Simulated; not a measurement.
Task: All-electron atom: Fr53+ in [Ar] 3d10 4s2 4p4. Method: scalar-relativistic Kohn-Sham, PBE, spin-polarised, spherical densities, finite nucleus; open shells are filled with parallel spins first (spin-orbit coupling, left out, can overturn this in heavy ions); Fermi nuclear charge, rms radius 5.6951 fm; computed with a radial shooting solver on a logarithmic mesh with Libxc functionals. Some entries of the table are withheld. Estimate them.

| orbital | occ. | eigenvalue (Ry) | r(max) (bohr) | <1/r> (bohr^-1) |
|---|---|---|---|---|
| 1s up | 1 | -7661.259 | 0.008955 | 111.3 |
| 1s down | 1 | -7661.062 | 0.008955 | 111.3 |
| 2s up | 1 | -1575.718 | 0.05250 | 26.24 |
| 2s down | 1 | -1575.612 | 0.05250 | 26.24 |
| 2p up | 3 | -1365.866 | 0.04422 | 22.53 |
| 2p down | 3 | -1365.703 | 0.04423 | 22.53 |
| 3s up | 1 | -540.1365 | 0.1472 | 9.867 |
| 3s down | 1 | -539.9726 | 0.1472 | 9.867 |
| 3p up | 3 | -480.4629 | 0.1481 | (1) |
| 3p down | 3 | -480.2764 | 0.1482 | (2) |
| 3d up | 5 | (3) | 0.1204 | 8.229 |
| 3d down | 5 | (4) | 0.1204 | 8.230 |
| 4s up | 1 | -259.6047 | 0.3112 | 4.807 |
| 4s down | 1 | -258.7764 | 0.3110 | 4.810 |
| 4p up | 3 | -237.2607 | 0.3235 | 4.404 |
| 4p down | 1 | -236.4333 | 0.3233 | 4.404 |

Result: 
(1) 3p up <1/r> (bohr^-1): 8.816
(2) 3p down <1/r> (bohr^-1): 8.817
(3) 3d up eigenvalue (Ry): -426.2346
(4) 3d down eigenvalue (Ry): -426.0600

The run behind this took 0.17 s of wall time on one thread (processor not recorded).
